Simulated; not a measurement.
All-electron atom: neutral moscovium in [Rn] 5f14 6d10 7s2 7p1 7d2 (a chosen configuration; the ground configuration is not known). All-electron calculation, Dirac Kohn-Sham, PBE, spin-unpolarised, spherical densities, point nucleus; open shells fill j = l - 1/2 first. Program: a radial shooting solver on a logarithmic mesh with Libxc functionals.

X-ray form factor f0, the Fourier transform of the density (f0(0) = 115):

sin(theta)/lambda (1/angstrom)  f0 (electrons)
0.05                                   112.623
0.1                                    108.580
0.15                                   103.922
0.2                                     98.647
0.25                                    93.229
0.3                                     88.023
0.4                                     78.764
0.5                                     71.027
0.6                                     64.489
0.8                                     54.030
1                                       46.209
1.25                                    39.114
1.5                                     33.920
2                                       26.150

The calculation behind this needed 0.23 s of wall time on one thread (processor not recorded).
